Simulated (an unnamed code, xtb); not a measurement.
**C2H4F2Sn: 6 structures ranked**

6 gas-phase structures of C2H4F2Sn, found in a search over its isomers (lower ones may exist). Each was relaxed with GFN2-xTB; where two conformers were screened, the lower at r2SCAN-D4/def2-SVP//GFN2-xTB is listed:

A. `C[C](F)(F)[SnH]`, a singlet
B. `FC[CH2][Sn][F]`, a singlet
C. `C[C@H](F)[Sn][F]`, a singlet
D. `FC[C@H](F)[SnH]`, a singlet
E. `FC(F)[CH2][SnH]`, a singlet
F. a triplet given by its coordinates

F (Å):

```json
{"atom": "C", "x (Å)": "-0.6168", "y (Å)": "1.4605", "z (Å)": "0.2105"}
{"atom": "C", "x (Å)": "-1.8324", "y (Å)": "1.4917", "z (Å)": "-0.6190"}
{"atom": "F", "x (Å)": "-2.7554", "y (Å)": "2.4029", "z (Å)": "-0.2608"}
{"atom": "F", "x (Å)": "-1.2848", "y (Å)": "-1.4643", "z (Å)": "-0.9811"}
{"atom": "Sn", "x (Å)": "-3.1167", "y (Å)": "-0.8055", "z (Å)": "-0.1989"}
{"atom": "H", "x (Å)": "-0.0036", "y (Å)": "2.3468", "z (Å)": "0.0114"}
{"atom": "H", "x (Å)": "-0.0355", "y (Å)": "0.5773", "z (Å)": "-0.0342"}
{"atom": "H", "x (Å)": "-0.8677", "y (Å)": "1.4615", "z (Å)": "1.2693"}
{"atom": "H", "x (Å)": "-1.7540", "y (Å)": "1.4257", "z (Å)": "-1.6962"}
```

Close contacts (Å): C1–C2 1.47, C2–F3 1.35, C2–Sn5 2.67, F4–Sn5 2.10, C1–H6 1.10, C1–H7 1.09, C1–H8 1.09, C2–H9 1.08.

Make a reasoned guess at their ranking by r2SCAN-D4/def2-SVP//GFN2-xTB single-point energy.

Calculated order at r2SCAN-D4/def2-SVP//GFN2-xTB: B (0.0), C (4.2), E (28.5), A (33.6), F (35.8), D (40.3) kcal/mol.

Energies above the lowest of each column, in kcal/mol; the last columns are at r2SCAN-D4/def2-SVP geometries and were run for some of them only (a dash: not run or not comparable):

| structure | GFN2-xTB | HF/STO-3G | r2SCAN-D4/def2-SVP//GFN2-xTB | r2SCAN-D4/def2-SVP | CCSD(T)/def2-SVP + ΔMP2/def2-TZVPP |
| --- | --- | --- | --- | --- | --- |
| B | 0.0 | 0.0 | 0.0 | 0.0 | 0.0 |
| C | 0.9 | 8.2 | 4.2 | 1.5 | 4.9 |
| E | 30.9 | 8.1 | 28.5 | – | – |
| A | 34.6 | 9.1 | 33.6 | – | – |
| F | – | 53.5 | 35.8 | – | – |
| D | 35.4 | 15.0 | 40.3 | – | – |

Every level run on B puts it lowest or level with the lowest. Some further structures that were screened fall inside this span and aren't listed. Flexible structures stand in one conformer each, not always the lowest. Frequencies (r2SCAN-D4/def2-SVP) were run for B, C alone. GFN2-xTB has no spin polarisation and isn't compared across spin states. Open shells are spin-unrestricted. Atoms past krypton carry core potentials in the def2 sets, without spin–orbit terms. ΔMP2 is the change of the MP2 energy from the smaller to the larger basis.

Over these structures GFN2-xTB departs from r2SCAN-D4/def2-SVP//GFN2-xTB by 2.5 kcal/mol on average once a common shift is removed. The r2SCAN-D4/def2-SVP//GFN2-xTB energy: about 2 s on a shared host (unnamed code, xtb 6.7.1).

Hardware used for the timed runs behind this: 2 threads of Arm Neoverse V1. The machines were shared, and the unnamed code was a development build.
